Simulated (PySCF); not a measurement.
Unrelated species, one level of theory. Method used: TDDFT CAM-B3LYP/def2-SVPD, vertical, gas phase, core orbitals frozen in the response (PySCF). Geometries: PBE0-D3(BJ)/def2-SVP; one conformer of each isolated species. Triplets are in the Tamm–Dancoff approximation. 'Strongest' means the level of largest summed f among the lowest 10 singlets; it needn't be the same kind of state in each.

**Question.** Rank by computed lowest singlet excitation energy, lowest first.
A. `O=[N+]([O-])c1ccc(F)cc1`
B. `OB(O)[SiH2]F`
C. `C[C@H]1CN[SiH2]C1`
D. `FC(F)(F)Sc1ccsc1`

**Answer.** A (4.10 eV), D (5.53 eV), C (5.90 eV), B (6.40 eV).

```tsv
SMILES	S1 (eV)	T1 (eV)	HOMO (eV)	strongest (eV)	f (strongest)	S1 mainly
O=[N+]([O-])c1ccc(F)cc1	4.10	3.44	-9.43	7.57	0.29	H-2→L (91%)
FC(F)(F)Sc1ccsc1	5.53	3.76	-8.75	7.28	0.14	H-2→L (34%)
C[C@H]1CN[SiH2]C1	5.90	5.60	-7.90	8.16	0.09	H→L+1 (87%)
OB(O)[SiH2]F	6.40	5.34	-9.87	7.39	0.17	H→L+1 (98%)
```

H and L stand for HOMO and LUMO.

Mean S1 by what the SMILES shows (count): single bonds only 6.15 eV (2); an aromatic ring 4.81 eV (2).

- `O=[N+]([O-])c1ccc(F)cc1`: Löwdin shares by element: HOMO carbon 53% or more, fluorine 11% (atoms not listed hold the other 36%); LUMO oxygen 39%, nitrogen 24%, carbon 8% or more (atoms not listed hold the other 29%).
- `FC(F)(F)Sc1ccsc1`: Löwdin shares by element: HOMO carbon 82% or more (atoms not listed hold the other 18%); LUMO carbon 54% or more, sulfur 22% or more (atoms not listed hold the other 24%).
- `C[C@H]1CN[SiH2]C1`: Löwdin shares by element: HOMO nitrogen 55%, carbon 12% or more, silicon 10%, hydrogen 6% or more (atoms not listed hold the other 18%); LUMO carbon 28% or more, silicon 19% (atoms not listed hold the other 53%).
- `OB(O)[SiH2]F`: Löwdin shares by element: HOMO silicon 31%, boron 25%, fluorine 11%, hydrogen 8% or more (atoms not listed hold the other 24%); LUMO oxygen 37%, boron 34%, hydrogen 13% or more (atoms not listed hold the other 16%).

Timing: 4 timed runs behind this (TDDFT CAM-B3LYP/def2-SVPD; inputs of 9 to 17 atoms) took 70 s to 6.8 min of wall time each, on one thread of Arm Neoverse N1 or Arm Neoverse V1 (where recorded). Some hosts were shared with other jobs.
